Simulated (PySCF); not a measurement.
Species: C6H14O2.
Cartesian coordinates in Å at the PBE0-D3(BJ)/def2-SVP level; atoms count from 1:
```
atom  x, y, z in Å
C1     3.0465   -0.5357    0.2264
C2     1.6042   -0.1759    0.5410
C3     0.7627    0.0502   -0.7061
C4    -0.6880    0.3805   -0.4004
O5    -0.7204    1.5517    0.3274
C6    -2.0068    2.0314    0.6023
O7    -1.3200   -0.6275    0.3494
C8    -1.7867   -1.7122   -0.3891
H9     3.5439    0.2616   -0.3497
H10    3.6326   -0.6945    1.1444
H11    3.1113   -1.4598   -0.3714
H12    1.5622    0.7342    1.1598
H13    1.1339   -0.9706    1.1428
H14    0.7889   -0.8439   -1.3527
H15    1.1751    0.8777   -1.3072
H16   -1.2590    0.5074   -1.3535
H17   -1.8946    2.9837    1.1377
H18   -2.5767    2.2148   -0.3302
H19   -2.5803    1.3280    1.2273
H20   -0.9696   -2.3154   -0.8292
H21   -2.3584   -2.3588    0.2911
H22   -2.4547   -1.3937   -1.2142
```

The calculation used TDDFT PBE0/def2-SVPD, vertical, gas phase, core orbitals frozen in the response (PySCF 2.14.0, density-fitted response routines).

Frontier orbitals with the atoms that hold most of them (Löwdin shares over 4%, at most four atoms; ? is withheld):

| orbital | ε (eV) | atoms |
| --- | --- | --- |
| HOMO-3 | -9.01 | O5 21%, C2 13%, C3 12%, O7 11% |
| HOMO-2 | -8.89 | C2 22%, H13 10%, C1 10%, C3 9% |
| HOMO-1 | -7.88 | O5 45%, O7 14%, C6 12%, H19 6% |
| HOMO | ? | ? |
| LUMO | 0.66 | ? |
| LUMO+1 | 1.14 | C1 16%, C6 14%, H18 8%, H11 7% |
| LUMO+2 | 1.27 | C8 9%, C6 9%, C1 9%, O5 9% |

Q: Which atoms hold the LUMO, and with what shares?

A: C8 (bonded to O and 3 H) 19%; H20 (bonded to C) 8%; H22 (bonded to C) 7%; C6 (bonded to O and 3 H) 7%. By element: carbon 26% or more, hydrogen 15% or more.

Q: Which atoms hold the HOMO, and with what shares?

A: O7 (bonded to 2 C) 45%; O5 (bonded to 2 C) 11%; C4 (bonded to C, 2 O and H) 10%; C8 (bonded to O and 3 H) 7%. By element: oxygen 56%, carbon 17% or more.

Q: What is the HOMO energy, and the HOMO–LUMO gap?

A: ε(HOMO) = -7.52 eV; the gap is 8.18 eV (0.3006 hartree).

Q: How does S1 compare with the orbital gap of 8.18 eV?

A: S1 is at 7.04 eV (f = 0.023), 1.14 eV below the gap, made of HOMO→LUMO (95%). Without the coupling terms of the response equations the lowest excitation would equal the gap.

Q: One configuration dominates each of S1, S2 and S3. Which, and how do the shares of the two leading atoms of either orbital change from the occupied to the empty one?

A: 
- S1 (7.04 eV, f 0.023), HOMO→LUMO (95%): O7 45% → at most 7%, O5 11% → at most 7%, C8 7% → 19%, H20 at most 8% → 8%
- S2 (7.44 eV, f 0.015), HOMO-1→LUMO (79%): O5 45% → at most 7%, O7 14% → at most 7%, C8 at most 6% → 19%, H20 at most 6% → 8%
- S3 (7.71 eV, f 0.0067), HOMO→LUMO+1 (77%): O7 45% → at most 8%, O5 11% → at most 8%, C1 at most 8% → 16%, C6 at most 8% → 14%

Löwdin shares depend on the basis, the more so with diffuse functions.

One conformer stands for the species.

Run time: the TDDFT PBE0/def2-SVPD run behind this (22 atoms in its input) took 8.6 min of wall time on one thread (processor not recorded).
